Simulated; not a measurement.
Reaction (formal exchange of groups at the Al–Cl bond): `[AlH2][Cl]` + `COC(C)(C)C` → `CC(C)(C)[O][AlH2]` + `CCl`

Isolated molecules relaxed with PBE0-D4/def2-TZVP; ΔE leaves out vibrations. CBS: MP2 limit from def2 TZ/QZ plus the TZ coupled-cluster correction, frozen cores. This one scheme is used for every species.

| level | ΔE (kcal/mol) |
| --- | --- |
| MP2/CBS(def2) | 1.0 |
| CCSD/CBS(def2) | 1.6 |

Problem. What does CCSD(T)/CBS give? (An estimate is asked.)

Solution. The calculation gave: +1.5 kcal/mol. The listed levels differ from it by -0.5, 0.1 kcal/mol.

Largest T1 diagnostic among the species: 0.011.

At CCSD(T), def2-SVP lies +3.5 kcal/mol from the extrapolated value and def2-TZVPP +0.3 kcal/mol. From BLYP to BHLYP (50 % exact exchange), in def2-TZVPP and without D4, ΔE moves by +1.8 kcal/mol. In def2-TZVPP, CCSD(T) changes the Hartree–Fock value by −0.9 kcal/mol (the triples alone add −0.1 kcal/mol) and MP2 changes it by −1.4 kcal/mol.

CCSD(T)/CBS has its own doubt, a few kJ/mol and more with outer-core shells, so smaller differences from it don't rank the levels.

Wall times of runs on species here: PBE0-D4/def2-TZVP vibrational analysis (2 runs), 2.9 to 16 s each. They ran on 2 to 4 threads of Arm Neoverse V1 (where recorded). Some shared hosts; development build.
